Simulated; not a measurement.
The numbers below are computed, except where a source is named.
Rf1.25+, 102.75 electrons, occupied as [Rn] 5f14 7s2 6d(up 0.75, down 0) (fractional occupations, a model configuration).

Code: a radial shooting solver on a logarithmic mesh with Libxc functionals. Model: scalar-relativistic Kohn-Sham, LDA (Slater exchange, Perdew-Wang correlation), spin-polarised, spherical densities, finite nucleus; Fermi nuclear charge, rms radius 5.95 fm (estimated from 0.836 A^(1/3) + 0.57 fm).

Energy parts (Ry):
part                        energy
total                  -76884.7169
kinetic                 96120.2706
electron-nucleus      -199836.2540
Hartree                 27979.7980
exchange-correlation    -1148.5314

Orbitals (lengths in bohr, moments of r in powers of bohr; r(max) is where P^2 peaks):
orbital  occ.  eigenvalue (Ry)    r(max)
1s down     1        -11579.23  0.006359
1s up       1        -11579.23  0.006359
2s up       1        -2276.168   0.03950
2s down     1        -2276.167   0.03950
2p up       3        -1794.701   0.03522
2p down     3        -1794.700   0.03522
3s up       1        -597.0422    0.1130
3s down     1        -597.0419    0.1130
3p up       3        -466.9377    0.1191
3p down     3        -466.9374    0.1191
3d up       5        -374.8796   0.09803
3d down     5        -374.8791   0.09803
4s up       1        -163.2135    0.2504
4s down     1        -163.2129    0.2504
4p up       3        -120.9466    0.2741
4p down     3        -120.9460    0.2741
4d up       5        -85.88474    0.2765
4d down     5        -85.88398    0.2765
4f up       7        -51.32944    0.2348
4f down     7        -51.32877    0.2348
5s up       1        -39.30574    0.5048
5s down     1        -39.30435    0.5048
5p up       3        -25.52474    0.5693
5p down     3        -25.52350    0.5693
5d up       5        -13.25685    0.6317
5d down     5        -13.25539    0.6317
6s up       1         -6.50239     1.045
6s down     1         -6.49203     1.045
6p up       3         -3.27720     1.280
6p down     3         -3.25700     1.279
5f up       7         -2.10056    0.7421
5f down     7         -2.09450    0.7419
7s up       1         -1.08799     2.604
7s down     1         -1.06154     2.612
6d up    0.75         -0.88081     1.865
6d down     0         -0.85193     1.861

The highest occupied level is 6d up at -11.984 eV. Spin moment in Bohr magnetons: 0.75. The density falls to 0.001 e/bohr^3 at r = 4.46 bohr. Summed over all electrons, <r^2> = 68.25 bohr^2, which gives a Langevin (diamagnetic) susceptibility term of -54.1 x 10^-6 cm^3/mol.

Cost: the run behind this took 0.39 s of wall time on one thread (processor not recorded).
